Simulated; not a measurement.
Results of a calculation; reference values are marked as such.
Ac35+, configuration [Kr] 4d10 4f8. Level of theory: Dirac Kohn-Sham, PBE, spin-unpolarised, spherical densities, point nucleus; open shells are shared between the two j in proportion to 2j + 1 (a radial shooting solver on a logarithmic mesh with Libxc functionals).

Normalised radial functions P(r) = r R(r) (large component), r in bohr:

r	4p3/2	4f7/2
0.001585	0.0133	0.0000
0.002048	0.0211	0.0000
0.002645	0.0334	0.0000
0.003444	0.0530	0.0000
0.004449	0.0822	0.0000
0.005747	0.1256	0.0000
0.007423	0.1886	0.0001
0.009589	0.2765	0.0003
0.01249	0.3968	0.0007
0.01613	0.5392	0.0018
0.02083	0.6908	0.0044
0.02691	0.8131	0.0108
0.03505	0.8383	0.0260
0.04527	0.6771	0.0586
0.05848	0.2684	0.1254
0.07554	-0.3518	0.2522
0.09758	-0.9661	0.4697
0.1271	-1.1861	0.8090
0.1641	-0.6623	1.2229
0.212	0.4872	1.6163
0.2739	1.6103	1.8216
0.3566	1.9696	1.6864
0.4606	1.4523	1.2363
0.595	0.6761	0.6772
0.7686	0.1871	0.2545
0.9929	0.0272	0.0579
1.293	0.0016	0.0063
1.67	0.0000	0.0003

4p3/2: eigenvalue -2010.2 eV, 2 radial nodes at r = 0.0658, 0.192 bohr, <r> = 0.356 bohr, 90 % of the charge inside 0.511 bohr. 4f7/2: eigenvalue -1426.9 eV, 0 radial nodes, <r> = 0.339 bohr, 90 % of the charge inside 0.512 bohr.

Time and hardware: the run behind this took 0.16 s of wall time on one thread (processor not recorded).
